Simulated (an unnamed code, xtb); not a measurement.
One start, two levels: C2H12Si3 (intended: SMILES C[C@H]([SiH3])[SiH2][SiH3]), every atom displaced at random, sigma 0.10 A.

```xyz
17

C      1.0800    -1.1014    -0.2981
C      0.3239    -0.3824     0.6608
Si    -0.3477    -1.2814     1.9680
Si    -0.9787     0.6513    -0.4502
Si    -0.0794     2.0186    -1.8921
H      0.5164    -1.9470    -0.7658
H      2.0401    -1.7311     0.2001
H      1.4920    -0.4831    -1.2197
H      1.2592     0.5690     1.0368
H     -1.0655    -0.2417     2.9697
H      0.7085    -1.9941     2.7848
H     -1.3002    -2.1203     1.6541
H     -1.7040    -0.2516    -0.6803
H     -1.9037     1.4519     0.8076
H      0.4375     1.1624    -2.9282
H      0.8124     3.0091    -1.3456
H     -1.2908     2.6717    -2.5020
```
Charge 0, spin multiplicity 1.

With GFN2-xTB as run in xtb the first stationary point (minimum) lies 109.7 kcal/mol below the start; the intended bonds are there; point group C1.

What does PBE0/def2-TZVP, restricted in the unnamed code give from the same start?

The same connectivity: the first stationary point (minimum) lies 109.5 kcal/mol below the start; the intended bonds are there; point group C1.
Distances (Å): C1–C2 1.535, C1–H6 1.094, C1–H7 1.094, C1–H8 1.094, C2–Si3 1.880, C2–Si4 1.886, C2–H9 1.098, Si3–H10 1.487, Si3–H11 1.490, Si3–H12 1.489, Si4–Si5 2.346, Si4–H13 1.492, Si4–H14 1.491, Si5–H15 1.489 (the first ones only); angles (°): C2–C1–H6 111.3, C2–C1–H7 111.6, C2–C1–H8 112.0, H6–C1–H7 107.3, H6–C1–H8 107.2, H7–C1–H8 107.4, C1–C2–Si3 111.4, C1–C2–Si4 112.1, C1–C2–H9 109.7, Si3–C2–Si4 111.0, Si3–C2–H9 106.0, Si4–C2–H9 106.3, C2–Si3–H10 111.0, C2–Si3–H11 110.1 (the first ones only). PBE0: Another start of this set ends 13.9 kcal/mol lower at this level (C[SiH2]C([SiH3])[SiH3]; C1). Bonds are judged by distance (1.2 times the sum of covalent radii, 1.32 for bridging hydrogen, 1.5 where pieces are held stiffly; atoms across a flat four-ring of two O, N, S or halogen bridges, and doubly bridged s-block atoms, are not joined).
